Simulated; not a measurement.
Values are calculated unless marked as measured or tabulated.
Charge is removed step by step from the 6s level of Am, starting from [Rn] 5f7 7s2. Code: a radial shooting solver on a logarithmic mesh with Libxc functionals. Model: scalar-relativistic Kohn-Sham, r2SCAN, spin-unpolarised, spherical densities, finite nucleus; meta-GGA in the generalised Kohn-Sham scheme; Fermi nuclear charge, rms radius 5.9048 fm.

removed (e)  E - E(0) (eV)  eigenvalue (eV)  E minus straight line (eV)
0                    0.000          -51.993                       0.000
0.1                  5.240          -52.972                      -0.473
0.2                 10.580          -53.977                      -0.847
0.3                 16.021          -55.007                      -1.119
0.4                 21.566          -56.059                      -1.287
0.5                 27.218          -57.131                      -1.348
0.6                 32.978          -58.222                      -1.302
0.7                 38.847          -59.330                      -1.145
0.8                 44.829          -60.453                      -0.877
0.9                 50.923          -61.591                      -0.496
1                   57.132          -62.744                       0.000

Removing the whole electron costs 57.132 eV by Delta-SCF, against 51.993 eV from minus the eigenvalue at the starting occupation. Slater's transition state (half an electron removed) gives 57.131 eV. Integrating minus the eigenvalue over the occupation (Janak's theorem) gives 57.209 eV. In this scalar-relativistic scheme the density is built from large components alone, so the theorem holds only approximately. The mean slope of the eigenvalue, de/dn, is 10.8 eV per electron.

Time and hardware: 11 timed runs behind this took 0.14 to 0.15 s of wall time each (median 0.14 s), on one thread (processor not recorded).
